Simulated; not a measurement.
# Competing steps

Reactants: CH₆Si ([CH3][SiH3]) + CH₅N ([CH3][NH2]) (brackets give SMILES or just the links). Saddle points were found for several chosen steps; others may exist. Gas-phase electronic energies, without zero-point energy, by CCSD(T) at an estimated basis limit (MP2 extrapolated from triple and quadruple zeta, plus CCSD(T) − MP2 in triple zeta); the program, def2-TZVPP and QZVPP, frozen cores, on PBE0-D4/def2-TZVP structures. Extrapolation: Hartree–Fock as exp(−7.88 √X), correlation as X^−2.97. No counterpoise correction.

Question: Rank the steps by the energy of their saddle points, lowest first, and give each saddle's height above the lowest. (To be estimated.)
A. four-centre ligand exchange, to CH₇NSi ([CH3][NH][SiH3]) + CH₄ (breaks or loosens C–Si, H–N; forms C–H, N–Si)
B. four-centre ligand exchange, to C₂H₉NSi (CN[SiH2]C) + H₂ (breaks or loosens H–N, H–Si; forms H–H, N–Si)

Answer: Computed: B (0.0 kJ/mol), A (34.1 kJ/mol). Heights count from the lowest.

The lowest of these saddles lies at 165.8 kJ/mol relative to the separated reactants.

Question: Does the lowest of these saddles lead to the lowest end structure (the products still in contact)? (A judgement: the text doesn't fix the answer.)

Answer: Computed: No: the step over a higher saddle ends lower. Relative to the separated reactants, the ends lie at -33.1 (C₂H₉NSi (CN[SiH2]C) + H₂); -56.6 (CH₇NSi ([CH3][NH][SiH3]) + CH₄) kJ/mol.

The T1 diagnostic stays at or below 0.011.

For scale, one of the runs: CCSD(T)/def2-TZVPP, 289 basis functions, launched by `dft run in.yaml --threads 8 --pin off --events-out ev --progress --plain --max-ram 19148MiB`. Hardware: 8 CPU threads of an Intel Xeon, shared host. Wall time 2.3 min; peak host memory 9 GiB.
